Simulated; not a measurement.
These are the eigenvalues of the occupied orbitals of an atom or ion with whole-number occupations (hartree). All-electron calculation, Dirac Kohn-Sham, exchange-only PBE, spin-unpolarised, spherical densities, finite nucleus; Fermi nuclear charge, rms radius of each element as measured or else 0.836 A^(1/3) + 0.57 fm. Program: a radial shooting solver on a logarithmic mesh with Libxc functionals.

orbital  eigenvalue
1s1/2     -5474.374
2s1/2     -1155.207
2p1/2     -1123.204
2p3/2     -896.7745
3s1/2     -384.0802
3p1/2     -369.4227
3p3/2     -314.7999
3d3/2     -292.2766
3d5/2     -281.7968
4s1/2     -174.8598
4p1/2     -168.1672
4p3/2     -150.3001
4d3/2     -140.1617
4d5/2     -136.7153

Which element is it, and in what charge state? The configuration may be excited. Open shells, if any, fill j = l - 1/2 first.

Answer. Z = 101, mendelevium, charge +58: Md58+ in [Kr] 4d7. The list shows which subshells hold electrons but not how many an open one holds; the 1s level, -5474.4 hartree, gives Z - s = 104.6 by -(Z - s)^2/2, which with screening and relativity narrows Z to a few neighbours, and the depths of the outer levels then fix element, charge and occupations together.

The calculation behind this took 0.13 s (wall time) on one thread (processor not recorded).
